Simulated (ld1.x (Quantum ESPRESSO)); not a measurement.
Before and after: TM semilocal potential for astatine (At)

| Item | Value |
| --- | --- |
| Element | At |
| Generator | ld1.x (Quantum ESPRESSO) 7.5 |
| Type | norm-conserving Troullier–Martins (semilocal form) |
| Functional | PBE |
| Relativity | scalar-relativistic |
| Frozen core | [Xe] 4f14 |
| Valence charge | 17 |
| Reference configuration | 5d10 6s2 6p5 |
| Partial waves | 6s (bound): rc 1.60 bohr; 6p (bound): rc 2.30 bohr; 5d (bound): rc 1.10 bohr |
| Local potential | the d channel |
| Core correction | none |

Change: core correction a·sin(br)/r model core inside 1.04 bohr.

Cutoffs: the cutoffs (Ry, on a coarse ladder) from which the occupation-weighted sum of valence levels, in a spherical-Bessel basis at the reference potential, stays within 10 and 1 mRy of its value at 400 Ry; they do not see the model core or the augmentation charge, which bear on the density cutoff. Errors are all-electron minus pseudo energies relative to the spin-unpolarised reference configuration.

Q: How do hardness, ghosts and transferability respond?

A: The potential gets neither clearly harder nor softer (110 Ry and 160 Ry → 110 Ry and 160 Ry); of the 7 tests that both files solve, the error grows in 4 and shrinks in 0 by more than 15 % and 0.3 meV (median size 3.6 → 6.1 meV); neither file shows a bound ghost. A semilocal file is local in each channel, so a ghost entry of none says nothing of the separable form that plane-wave codes build from it. A model core, the more so a compact one, raises the density cutoff, which this test does not measure.

| quantity | base | changed |
| --- | --- | --- |
| cutoff, loose | 110 Ry | 110 Ry |
| cutoff, tight | 160 Ry | 160 Ry |
| bound ghosts | none | none |
| error for 5d10 6s2 6p4, meV [ΔE 10.48 eV] | -3.3 | -3.4 |
| error for 5d10 6s2 6p3, meV [ΔE 29.19 eV] | -5.0 | -6.1 |
| error for 5d10 6s2 6p2, meV [ΔE 56.81 eV] | -3.6 | -9.7 |
| error for 5d10 6s2 6p4.5, meV [ΔE 4.27 eV] | -1.7 | -1.7 |
| error for 5d9 6s2 6p6, meV [ΔE 34.75 eV] | -181 | -225 |
| error for 5d9 6s2 6p5, meV [ΔE 46.37 eV] | -125 | -166 |
| error for 5d10 6s2 6p5.3, meV [ΔE -1.68 eV] | +0.9 | +0.8 |
| s: phases at 2.49 bohr within 0.05 rad from the reference energy up to (Ry; the scan ends near 5) | 2.1 | 2.1 |
| p: phases at 2.49 bohr within 0.05 rad from the reference energy up to (Ry; the scan ends near 5) | 3.5 | 3.5 |
| d: phases at 2.49 bohr within 0.05 rad from the reference energy up to (Ry; the scan ends near 5) | to the end of the scan | to the end of the scan |

Timing: of two timed runs behind this, the shorter needed 1.6 s of wall time and the longer 2.8 s, on one thread (processor not recorded).
